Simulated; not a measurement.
Born–Oppenheimer molecular dynamics of C2H11BOSi (16 atoms, charge 0, multiplicity 1). It starts from a rough guess of a transition structure, not a stationary point.

Level of theory: UKS B3LYP-D4/STO-3G.

```json
{
 "ensemble": "NVE (velocity Verlet)",
 "time step": "0.5 fs",
 "steps asked": "150",
 "starting velocities drawn for": "100 K",
 "seed": "845982"
}
```

Frames 5 fs apart, positions in Å.

Velocities at 15.0 fs (Å/ps):

```
B 4.94 -21.05 1.23
C -9.91 9.54 -12.51
C -0.20 5.73 3.83
H 26.38 8.74 19.19
H 19.92 7.07 -2.12
H -70.24 75.29 77.98
O 5.92 -9.86 8.28
Si 0.90 3.27 -5.16
H -10.76 -23.20 -3.07
H 5.22 32.58 -1.90
H 9.65 5.72 -4.17
H -8.16 0.76 14.08
H -4.77 -6.20 13.45
H 0.08 -1.37 -2.70
H -13.16 -0.90 -11.46
H -5.50 10.70 3.38
```

```xyz
16
Properties=species:S:1:pos:R:3 time_fs=15.0 energy_less_start_eV=-1.655 T=1014
B -1.127 0.767 0.217
C -1.172 -0.780 0.445
C -0.126 -1.822 -0.316
H -1.231 1.167 -0.914
H -1.827 1.433 0.893
H 0.859 0.599 1.212
O 0.293 1.116 0.687
Si 1.805 1.586 -0.332
H -2.151 -1.294 0.223
H -1.016 -1.025 1.523
H 0.956 -1.659 -0.080
H -0.344 -2.893 -0.074
H -0.208 -1.734 -1.418
H 2.123 2.961 0.076
H 2.830 0.687 0.147
H 1.532 1.460 -1.748
16
Properties=species:S:1:pos:R:3 time_fs=20.0 energy_less_start_eV=-1.259 T=796
B -1.108 0.692 0.211
C -1.218 -0.787 0.389
C -0.131 -1.785 -0.292
H -1.063 1.170 -0.835
H -1.756 1.396 0.913
H 0.560 0.712 1.853
O 0.346 1.094 0.704
Si 1.799 1.602 -0.351
H -2.156 -1.284 0.220
H -1.014 -0.870 1.475
H 0.924 -1.611 -0.078
H -0.379 -2.800 0.009
H -0.246 -1.750 -1.387
H 2.114 2.932 0.051
H 2.789 0.657 0.093
H 1.488 1.506 -1.746
16
Properties=species:S:1:pos:R:3 time_fs=25.0 energy_less_start_eV=-1.557 T=962
B -1.078 0.703 0.185
C -1.231 -0.868 0.357
C -0.163 -1.735 -0.274
H -0.918 1.146 -0.925
H -1.784 1.249 0.953
H 0.254 1.060 1.623
O 0.434 1.073 0.750
Si 1.775 1.608 -0.353
H -2.299 -1.218 0.188
H -1.083 -0.890 1.458
H 0.889 -1.477 0.002
H -0.377 -2.762 0.117
H -0.272 -1.753 -1.368
H 2.123 2.975 0.042
H 2.813 0.637 0.005
H 1.388 1.527 -1.760
16
Properties=species:S:1:pos:R:3 time_fs=30.0 energy_less_start_eV=-1.465 T=910
B -1.022 0.742 0.133
C -1.255 -0.923 0.361
C -0.196 -1.719 -0.261
H -0.948 1.095 -0.965
H -1.813 1.198 0.908
H 0.208 1.589 1.790
O 0.513 1.046 0.745
Si 1.743 1.607 -0.337
H -2.268 -1.157 0.101
H -1.205 -1.128 1.448
H 0.760 -1.308 0.064
H -0.236 -2.741 0.115
H -0.242 -1.760 -1.362
H 2.126 2.957 0.018
H 2.838 0.699 -0.137
H 1.246 1.529 -1.676
16
Properties=species:S:1:pos:R:3 time_fs=35.0 energy_less_start_eV=-1.558 T=963
B -0.972 0.737 0.110
C -1.296 -0.909 0.395
C -0.199 -1.742 -0.266
H -1.027 1.091 -1.035
H -1.711 1.359 0.751
H 0.563 1.821 1.253
O 0.546 1.034 0.779
Si 1.714 1.609 -0.318
H -2.291 -1.173 -0.115
H -1.349 -1.331 1.425
H 0.706 -1.169 0.057
H -0.040 -2.805 0.058
H -0.189 -1.735 -1.361
H 2.118 2.943 0.010
H 2.892 0.756 -0.271
H 1.076 1.526 -1.616
16
Properties=species:S:1:pos:R:3 time_fs=40.0 energy_less_start_eV=-0.770 T=527
B -0.953 0.701 0.118
C -1.355 -0.884 0.406
C -0.160 -1.767 -0.274
H -0.953 0.996 -1.012
H -1.551 1.627 0.660
H 0.611 2.169 1.109
O 0.560 1.014 0.808
Si 1.701 1.606 -0.323
H -2.205 -1.114 -0.204
H -1.537 -1.298 1.410
H 0.749 -1.224 -0.030
H 0.037 -2.793 0.014
H -0.202 -1.687 -1.381
H 2.069 2.984 0.067
H 2.902 0.814 -0.368
H 0.980 1.567 -1.570
16
Properties=species:S:1:pos:R:3 time_fs=45.0 energy_less_start_eV=-1.696 T=1033
B -0.965 0.683 0.159
C -1.375 -0.867 0.391
C -0.118 -1.756 -0.280
H -0.735 0.786 -1.012
H -1.402 1.652 0.588
H 0.171 1.816 1.215
O 0.567 1.035 0.852
Si 1.707 1.605 -0.351
H -2.278 -1.043 -0.291
H -1.708 -1.127 1.424
H 0.907 -1.331 -0.083
H -0.053 -2.841 0.027
H -0.292 -1.702 -1.360
H 1.984 2.923 0.112
H 2.912 0.820 -0.426
H 0.985 1.662 -1.587
16
Properties=species:S:1:pos:R:3 time_fs=50.0 energy_less_start_eV=-0.800 T=542
B -0.948 0.655 0.176
C -1.373 -0.854 0.358
C -0.104 -1.734 -0.264
H -0.600 0.635 -0.931
H -1.570 1.640 0.598
H -0.146 1.672 1.508
O 0.562 1.036 0.889
Si 1.714 1.607 -0.384
H -2.232 -0.998 -0.267
H -1.731 -1.047 1.377
H 0.921 -1.420 -0.099
H -0.238 -2.768 0.038
H -0.345 -1.752 -1.347
H 1.971 2.934 0.170
H 2.901 0.761 -0.430
H 1.066 1.760 -1.679
16
Properties=species:S:1:pos:R:3 time_fs=55.0 energy_less_start_eV=-1.973 T=1182
B -0.908 0.640 0.169
C -1.334 -0.839 0.337
C -0.155 -1.717 -0.242
H -0.604 0.732 -0.969
H -1.742 1.400 0.524
H 0.174 1.617 1.671
O 0.527 1.023 0.920
Si 1.711 1.621 -0.403
H -2.232 -1.034 -0.341
H -1.613 -1.177 1.363
H 0.905 -1.413 -0.029
H -0.339 -2.759 0.122
H -0.265 -1.754 -1.331
H 2.067 2.916 0.159
H 2.801 0.681 -0.374
H 1.204 1.813 -1.734
16
Properties=species:S:1:pos:R:3 time_fs=60.0 energy_less_start_eV=-1.436 T=890
B -0.870 0.654 0.143
C -1.283 -0.850 0.320
C -0.222 -1.728 -0.220
H -0.642 0.961 -1.002
H -1.814 1.240 0.494
H 0.560 1.752 1.768
O 0.496 0.998 0.919
Si 1.697 1.639 -0.403
H -2.137 -1.038 -0.293
H -1.464 -1.295 1.302
H 0.751 -1.386 0.121
H -0.293 -2.741 0.164
H -0.146 -1.737 -1.330
H 2.222 2.865 0.122
H 2.683 0.574 -0.293
H 1.300 1.831 -1.783
16
Properties=species:S:1:pos:R:3 time_fs=65.0 energy_less_start_eV=-1.130 T=720
B -0.872 0.695 0.114
C -1.239 -0.868 0.307
C -0.236 -1.775 -0.217
H -0.644 1.119 -0.930
H -1.783 1.336 0.591
H 0.873 1.670 1.588
O 0.485 0.997 0.898
Si 1.679 1.647 -0.388
H -2.236 -1.006 -0.234
H -1.426 -1.211 1.351
H 0.676 -1.362 0.293
H -0.273 -2.836 0.123
H -0.076 -1.744 -1.289
H 2.362 2.852 0.137
H 2.567 0.516 -0.251
H 1.327 1.838 -1.776
16
Properties=species:S:1:pos:R:3 time_fs=70.0 energy_less_start_eV=-2.072 T=1240
B -0.932 0.756 0.120
C -1.259 -0.859 0.301
C -0.175 -1.854 -0.213
H -0.635 1.167 -0.987
H -1.605 1.468 0.714
H 0.726 1.629 1.680
O 0.524 1.011 0.838
Si 1.663 1.641 -0.363
H -2.245 -0.972 -0.102
H -1.416 -0.969 1.392
H 0.707 -1.505 0.308
H -0.354 -2.908 0.014
H -0.019 -1.749 -1.313
H 2.366 2.757 0.169
H 2.538 0.495 -0.294
H 1.270 1.861 -1.726
```

Of the whole run (75 fs, mean temperature of the second half 847 K): The conserved energy stayed within 1.1 meV per atom of its start (net change -0.15 meV per atom), so the integration is sound. The system heated up, since it started high on the potential surface and ran downhill. A run of 0.075 ps of so small a system gives no equilibrium averages. The orbitals stay closed-shell, which can raise the energy where a bond breaks towards radicals; this wasn't checked here. Limits of this set-up: minimal basis.

Time of the run: 6.7 min on 1 thread of Intel(R) Xeon(R) 6975P-C (Granite Rapids) (shared host), peak memory 0.17 GiB.
